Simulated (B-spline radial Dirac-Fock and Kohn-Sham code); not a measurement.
**X-ray lines that fill the K vacancy in No⁶⁺**

System: the No⁶⁺ ion, configuration 1s2 2s2 2p6 3s2 3p6 3d10 4s2 4p6 4d10 4f14 5s2 5p6 5d10 5f10 6s2 6p6.

Method: one-electron (LDA, Dirac) transition rates at Dirac-Fock energies. Computed with a B-spline atomic structure program.

```tsv
line	multipole	energy (eV)	width (meV)	share (%)
K-L1	M1	119967.3	351	0.256
K-L2	E1	120942.5	41900	30.6
K-L3	E1	127347.8	63500	46.4
K-M1	M1	141512.6	114	0.0830
K-M2	E1	141958.1	7340	5.37
K-M3	E1	143484.8	14900	10.9
K-M4	E2	144166.4	325	0.238
K-M5	E2	144451.9	347	0.253
K-N1	M1	147094.0	34.5	0.0252
K-N2	E1	147302.1	1890	1.38
K-N3	E1	147723.8	4060	2.97
K-N4	E2	148048.8	103	0.0754
K-N5	E2	148122.7	111	0.0810
K-O2	E1	148793.8	503	0.367
K-O3	E1	148903.7	1080	0.790
K-O4	E2	149036.0	25.1	0.0183
K-O5	E2	149052.6	26.7	0.0195
K-P2	E1	149175.4	104	0.0757
K-P3	E1	149197.9	214	0.156
```

The listed lines hold 100.0 % of the radiative rate. The radiative width is 137 eV in the length form and 140 eV in the velocity form; the two differ because the transition energies are not eigenvalue differences of the potential that gave the orbitals. Kα2/Kα1 is 0.660 and Kβ/Kα is 0.296.
